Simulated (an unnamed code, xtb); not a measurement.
Final energies of C2H9ClSi2 (drawn as C[SiH2][Si@@H](C)Cl), multiplicity 1 in kcal/mol relative to the start "force-field geometry of the drawing", each level at its own relaxed geometry (xtb for GFN2-xTB, else the unnamed code in def2-TZVP; the unnamed code runs restricted). An optimiser finds the nearest stationary point, so a lower structure may exist.

The structure taken as zero, at PBE0/def2-TZVP:

```xyz
14

C      2.0681    -0.7538    -0.0477
Si     0.9110     0.3003    -1.0827
Si    -0.9721     0.9748     0.1416
C     -2.0612    -0.4353     0.7003
Cl    -0.2810     1.9721     1.8306
H      2.9586    -1.0224    -0.6204
H      1.5788    -1.6767     0.2714
H      2.3854    -0.2099     0.8446
H      1.6120     1.5211    -1.5702
H      0.4465    -0.4605    -2.2804
H     -1.7827     1.9628    -0.6210
H     -1.4992    -1.1535     1.3010
H     -2.8928    -0.0609     1.3013
H     -2.4714    -0.9580    -0.1685
```
Charge 0, spin multiplicity 1.

Some of these ends are very flat (a mode under 20 cm⁻¹), so their symmetry is not resolved and earns no star.

```csv
start,ends at PBE0 as,GFN2-xTB,PBE,PBE0
force-field geometry of the drawing,same bonds (C1),0.0,0.0,0.0
"torsions set: C1-Si2-Si3-Cl5 = 180 deg, H6-C1-Si2-Si3 = -120 deg, Cl5-Si3-C4-H12 = 60 deg","same bonds (C1); against the zero: another conformation, C–Si–Si–Cl torsions 178° against 56°",-0.5,0.3,0.3
```
